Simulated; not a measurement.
# Abstraction of Br: SiH(CH3)2Br + CHF2 → SiH(CH3)2 + CHBrF2

Species: SiH(CH3)2Br, singlet; CHF2 (difluoromethyl radical) `F[CH]F`, doublet; SiH(CH3)2, doublet; CHBrF2 (bromodifluoromethane) `FC(F)Br`, singlet. A radical takes Br: the energy is the difference in strength between the Si–Br bond broken and the C–Br bond made.

Shapes, held fixed at every level: PBE0-D4/def2-TZVP. Programs: an electronic-structure code. The zero-point and thermal change to 298 K, harmonic and unscaled (PBE0-D4/def2-TZVP), is +0.8 kJ/mol.

| level | kind | ΔH(298 K) (kJ/mol) | less CCSD(T)/def2-TZVPP | core time (sum over the molecules) |
| --- | --- | --- | --- | --- |
| MP2/def2-SVP | perturbation theory | +118.9 | +0.1 | – |
| HF/def2-TZVPP | Hartree–Fock | +152.1 | +33.3 | – |
| SPW92/def2-TZVPP | LDA | +95.7 | -23.1 | 13 s |
| PBE-D4/def2-TZVPP | GGA | +105.1 | -13.7 | 24 s |
| r2SCAN-D4/def2-TZVPP | meta-GGA | +120.0 | +1.2 | 45 s |
| PBE0-D4/def2-TZVPP | global hybrid | +117.7 | -1.1 | 27 s |
| B2PLYP/def2-TZVPP | double hybrid | +121.7 | +2.9 | 45 s |
| CCSD(T)/def2-TZVPP | coupled cluster or CI | +118.8 | 0.0 | 30 min |

The highest level, CCSD(T)/def2-TZVPP, gives ΔH(298 K) = +118.8 kJ/mol; the levels span +95.7 to +152.1. The column of differences is taken from that level and isn't an error. No measured value is set beside it here. Open shells run unrestricted. Relativity is left out for Br. Outer-core shells of Br are correlated in most correlated rows, in sets that cover them unevenly. Core time is wall time times threads, on shared x86 and Arm servers, and rough.

Run times: 32 timed runs behind this (inputs of 4 to 11 atoms) took 0.6 s to 11 min of wall time each (median 3.2 s), on 2 to 4 threads of Arm Neoverse V1 or Intel Xeon at 2.6 GHz (where recorded). For example: PBE-D4/def2-TZVPP single point (4 runs), 1.1 to 3.9 s each; PBE0-D4/def2-TZVP vibrational analysis (4 runs), 22 s to 2.1 min each. The times give a sense of scale, and aren't a controlled comparison. Some hosts were shared, and the program was a development build.
